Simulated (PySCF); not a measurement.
ThSi: from constants to spectrum

ROHF-CCSD(T) constants of ThSi, triplet, about 0.1 electrons in the 5f shell (Mulliken) (basis Th ANO-RCC-VDZP, Si ANO-RCC-VDZP; spin-free X2C with a Gaussian nucleus; PySCF 2.14; masses 232.0380 and 27.9769 u):

```
ωe                      : 337.9 cm⁻¹
ωexe                    : 0.883 cm⁻¹
Be                      : 0.094509 cm⁻¹
αe                      : 0.000323 cm⁻¹
De to Th (6d2 7s2) + Si : 2.86 eV
```

(1) What force constant and bond length do these constants imply?

(2) Estimate the centrifugal constant D from the Kratzer relation and find the Dunham coefficient a1.

Correlated steps freeze 39 core orbitals. Correlated levels converge slowly with the basis: in double zeta they bind strong bonds too weakly, by up to about 1 eV, and carry superposition errors of some tenths. These are scalar-relativistic numbers at best; spin–orbit coupling would shift them, the dissociation energy most. The CCSD T1 diagnostic is raised, a sign that a single reference may not be enough here. The state is the lowest single determinant that the PBE0 search found; with open d or f shells the true ground state can be another one.

Results:

(1) Reduced mass μred = 24.967 u; k = 5.8918×10⁻⁷·μred·ωe² (u, cm⁻¹, mdyn/Å) = 1.68 mdyn/Å; Re = √(16.8576/(μred·Be)) (u, cm⁻¹, Å) = 2.673 Å.

(2) D = 4Be³/ωe² = 2.96e-08 cm⁻¹; a1 = −1 − αeωe/(6Be²) = -3.04.
